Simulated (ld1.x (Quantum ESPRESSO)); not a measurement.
Building the PAW potential for Pb (PBE, scalar-relativistic).

* Element: lead
* Generator: ld1.x (Quantum ESPRESSO) 7.5
* Type: PAW
* Functional: PBE
* Relativity: scalar-relativistic
* Frozen core: [Xe] 4f14
* Valence charge: 14
* Reference configuration: 5d10 6s2 6p2
* Partial waves: 6s (bound): rcut 1.50, rcutus 1.70 bohr; 6s channel at 0.3 Ry: rcut 1.50, rcutus 1.70 bohr; 6p (bound): rcut 2.00, rcutus 2.60 bohr; 6p channel at 0.4 Ry: rcut 2.00, rcutus 2.60 bohr; 5d (bound): rcut 1.80, rcutus 2.00 bohr; 5d channel at -1.25 Ry: rcut 1.80, rcutus 2.00 bohr
* Local potential: all-electron potential smoothed inside 2.25 bohr (lloc = -1)
* Core correction: Bessel-smoothed model core, default radius (core density twice the valence density)
* Augmentation charge: PSQ, inside the norm-conserving radii

**Question.** Is a potential produced?

**Answer.** No. ld1.x (Quantum ESPRESSO) 7.5 stopped with "new_paw_hamiltonian: negative rho": the spherical valence density built from the smooth waves and the augmentation charge turned negative at some radius.

Timing: the calculation behind this lasted 0.26 s of wall time on one thread (processor not recorded).
